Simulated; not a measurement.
4 gas-phase steps of group 14 species, written in SMILES but for small gases and atoms, in each of which the number of molecules changes (small partners taken up: none; given off: none). Reaction energies in eV, right side less left side, on B3LYP-D3(BJ)/def2-TZVP stationary points reached from drawn starts (curvature not checked).

```tsv
row	step	PBE/def2-TZVPPD	wB97M-V/def2-TZVPPD
1	O.[SiH3]N[SiH3] → O[SiH3] + N[SiH3]	-0.15	-0.13
2	F[C]F.F[Si](F)(F)F → F[Si](F)(F)F + F[C]F	0.07	?
3	O.[SiH3]O[SiH3] → 2 O[SiH3]	0.30	0.38
4	FC(F)(F)[Si](F)(F)F → F[Si](F)(F)F + F[C]F	0.79	0.59
```

No zero-point or thermal terms. One arrangement of each flexible species, with no search for the lowest. No counterpoise correction.

Programs: an electronic-structure code (Gaussian orbitals). All values are computed, each at the level named.

The rows were drawn at random from the listed steps of this kind that kept their bonds on relaxing, hold no state known to be excited and show no strong spin contamination (nor T1 past 0.05 where coupled cluster ran); restricted singlets weren't searched for lower solutions, and sets that span under 5 kcal/mol aren't shown. They stand in the order of the third column.

Task: Fit a straight line y = a + b·x through the complete rows, with x the PBE/def2-TZVPPD and y the wB97M-V/def2-TZVPPD value, and use it for row 2. How does it compare with the computed value?

Result: Means over the 3 complete rows: x 0.313, y 0.280. Σ(x − x̄)(y − ȳ) = 0.336 and Σ(x − x̄)² = 0.442, so b = 0.760 and a = 0.280 − 0.760 × (0.313) = 0.042 eV. The residuals have rms 0.078 and median size 0.058 eV; without the fit y − x has mean -0.033 and median 0.020 eV. For row 2 the line gives 0.042 + 0.760 × (0.07) = 0.10 eV. The computed wB97M-V/def2-TZVPPD value is 0.12 eV, 0.02 eV above the line. Taking y = x would miss by 0.05 eV, so here the line does better. wB97M-V/def2-TZVPPD is a functional with errors of its own, not an exact or measured value.

The program is a quantum-chemistry and plane-wave code.
